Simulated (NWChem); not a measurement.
```tsv
	SMILES	formula	geometry optimised at
A	CS[SiH](F)F	CH4F2SSi	PBE0/def2-SVP
B	C[C@H]1CC=C1	C5H8	PBE0/def2-SVP
C	N[SiH2]OC	CH7NOSi	PBE0/def2-SVP
D	C=CO[SiH2]F	C2H5FOSi	PBE0/def2-SVP
```

Q: Rank by solvation free energy in water, lowest first, as NWChem gives it at M06-2X/6-31G* with SMD on gas-phase geometries. Flexible species stand in one conformer each, which need not be the lowest.

A: C (-2.8 kcal/mol), A (-1.0 kcal/mol), D (0.1 kcal/mol), B (0.9 kcal/mol)
